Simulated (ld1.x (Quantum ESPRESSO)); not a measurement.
## Building the RRKJ potential for plutonium (PBE, scalar-relativistic).

```
Element                 : Pu (Z = 94)
Generator               : ld1.x (Quantum ESPRESSO) 7.5
Type                    : norm-conserving RRKJ (Kleinman–Bylander form)
Functional              : PBE
Relativity              : scalar-relativistic
Frozen core             : [Xe] 4f14 5d10
Valence charge          : 16
Reference configuration : 5f6 6s2 6p6 6d0 7s2 7p0
Partial waves           : 6s (bound): rc 1.70 bohr; 6p (bound): rc 1.85 bohr; 6d (bound, empty): rc 3.55 bohr; 5f (bound): rc 1.30 bohr
Local potential         : the f channel
Core correction         : Bessel-smoothed model core, default radius (core density twice the valence density)
```

Occupied shells without a wave of their own: 7s. They enter only through the test configuration that unscreens the potential, and ld1.x also counts them in the model core charge.

Does the generator finish with these settings?

No. ld1.x (Quantum ESPRESSO) 7.5 stopped with "compute_phi: phi has nodes before r_c": the RRKJ expansion in Bessel functions gave a pseudo-wave with a node inside its radius. Before that it printed "This function has    1 nodes for 0 < r <    1.702".

The run behind this lasted 0.36 s of wall time on one thread (processor not recorded).
